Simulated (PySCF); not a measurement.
Job file and geometry (Å, from GFN2-xTB) of an NMR shielding run on `InChI=1S/C5H8F2GeO/c1-4-2-5(3-4)9-8(6)7/h2,5,8H,3H2,1H3/t5-/m0/s1`, GIAO PBE0/pcSseg-1 NMR shielding, non-relativistic, gas phase (PySCF); density fitting, a coarse starting grid and PySCF grid level 2 are the driver's defaults:

```
$ OMP_NUM_THREADS=1 python probes_run.py task.json out

{"job": {"kind": "nmr", "xc": "PBE0", "basis": "pcSseg-1"}, "charge": 0, "multiplicity": 1}
C     -2.386978     0.591803    -0.742115
C     -1.188545     0.105943    -0.024481
C     -0.368714     0.593511     0.908376
C      0.474689    -0.651898     0.968348
O      1.845227    -0.524286     0.626994
Ge     2.621008     0.313177    -0.632974
F      2.246550    -0.358803    -2.186202
F      2.042485     1.927142    -0.845512
C     -0.469517    -1.218117    -0.126908
H     -3.223236    -0.088751    -0.583645
H     -2.661846     1.585740    -0.398894
H     -2.187611     0.627493    -1.812896
H     -0.284064     1.523064     1.440745
H      0.461970    -1.197251     1.916946
H      4.076003     0.280898    -0.393294
H     -1.040927    -2.099991     0.159666
H      0.036508    -1.397645    -1.075721
```

**Question.** Write the output of this run.

**Answer.** 
```
coarse grid: 68872 points
cycle   1  E = -2546.0424938349  dE =  6.098e-01  |g| = 1.355e+00  |ddm| = 3.987e+00
cycle   2  E = -2545.7478349120  dE =  2.947e-01  |g| = 1.942e+00  |ddm| = 1.868e+00
cycle   3  E = -2546.2672659986  dE = -5.194e-01  |g| = 1.762e-01  |ddm| = 1.219e+00
cycle   4  E = -2546.2716355958  dE = -4.370e-03  |g| = 7.587e-02  |ddm| = 1.635e-01
cycle   5  E = -2546.2725890243  dE = -9.534e-04  |g| = 2.558e-02  |ddm| = 7.164e-02
cycle   6  E = -2546.2727071791  dE = -1.182e-04  |g| = 4.397e-03  |ddm| = 1.935e-02
cycle   7  E = -2546.2727106082  dE = -3.429e-06  |g| = 8.986e-04  |ddm| = 4.147e-03
final grid: 146472 points
cycle   8  E = -2546.2726656747  dE =  1.002e-07  |g| = 1.265e-03  |ddm| = 2.566e-03
cycle   9  E = -2546.2726651329  dE =  5.419e-07  |g| = 1.971e-03  |ddm| = 2.926e-03
cycle  10  E = -2546.2726660505  dE = -9.177e-07  |g| = 2.118e-04  |ddm| = 1.803e-03
cycle  11  E = -2546.2726660610  dE = -1.046e-08  |g| = 1.897e-05  |ddm| = 1.744e-04
cycle  12  E = -2546.2726660610  dE = -4.638e-11  |g| = 1.015e-05  |ddm| = 1.975e-05
converged SCF energy = -2546.2726660610

GIAO shielding tensors (ppm)
atom      isotropic    diamagn.    paramagn.     s11        s22        s33       span
  0 C      167.239     246.413     -79.174    150.783    163.888    187.046     36.263
  1 C       26.482     264.011    -237.529    -96.931     24.007    152.370    249.301
  2 C       44.658     253.718    -209.060    -50.607     48.329    136.251    186.858
  3 C      111.122     247.858    -136.736     79.454     95.900    158.012     78.558
  4 O      229.549     400.729    -171.181    195.976    218.135    274.535     78.559
  5 Ge    1370.108    2754.348   -1384.239   1302.845   1352.129   1455.352    152.506
  6 F      325.146     477.701    -152.555    259.652    313.141    402.644    142.992
  7 F      325.104     478.105    -153.001    260.523    321.769    393.020    132.498
  8 C      139.884     252.617    -112.732    122.704    140.102    156.847     34.143
  9 H       29.952      27.817       2.135     25.872     27.768     36.217     10.346
 10 H       29.540      28.850       0.690     25.745     28.022     34.853      9.107
 11 H       29.663      29.132       0.531     25.508     28.704     34.776      9.268
 12 H       25.442      34.917      -9.475     23.367     25.801     27.157      3.789
 13 H       26.716      30.513      -3.797     21.859     26.154     32.136     10.277
 14 H       26.459      26.434       0.025     19.284     19.971     40.123     20.839
 15 H       28.814      31.357      -2.543     26.052     27.002     33.390      7.338
 16 H       28.952      32.612      -3.659     24.837     30.278     31.742      6.906
```

Relativistic effects, spin–orbit coupling among them, are left out; they matter for Ge and for the light atoms bonded to it.

Size and cost of the density-fitted run: 217 basis functions, 40 s wall time on 1 thread of an Arm Neoverse V2, shared host; peak memory 0.9 GiB.
